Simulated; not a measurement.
Task: These are the eigenvalues of the occupied orbitals of an atom or ion with whole-number occupations (eV). Method: scalar-relativistic Kohn-Sham, PBE, spin-polarised, spherical densities, point nucleus; computed with a radial shooting solver on a logarithmic mesh with Libxc functionals.

orbital  eigenvalue
1s up     -158335.9
1s down   -158335.9
2s up     -31129.94
2s down   -31129.87
2p up     -24428.14
2p down   -24428.08
3s up     -8170.730
3s down   -8170.332
3p up     -6363.029
3p down   -6362.596
3d up     -5109.200
3d down   -5108.833
4s up     -2241.721
4s down   -2241.433
4p up     -1655.750
4p down   -1655.512
4d up     -1177.845
4d down   -1177.573
4f up     -707.4172
4f down   -707.0093
5s up     -546.6577
5s down   -545.4800
5p up     -356.5502
5p down   -355.1230
5d up     -188.9795
5d down   -187.4144
6s up      -92.7830
6s down    -91.1364
6p up      -45.6889
6p down    -43.9803
5f up      -34.8543
5f down    -33.1812
7s up      -10.4739
6d up       -9.0991
7s down     -8.6925
7p up       -3.4274

Which element is it, and in what charge state? The configuration may be excited. Open shells, if any, are filled with parallel spins first.

Result: Z = 104, rutherfordium, charge 0: Rf in [Rn] 5f12 6d2 7s2 7p2. The list shows which subshells hold electrons but not how many an open one holds; the 1s level, -5818.7 hartree, gives Z - s = 107.9 by -(Z - s)^2/2, which with screening and relativity narrows Z to a few neighbours, and the depths of the outer levels then fix element, charge and occupations together.

Cost: the calculation behind this took 0.55 s (wall time) on one thread (processor not recorded).
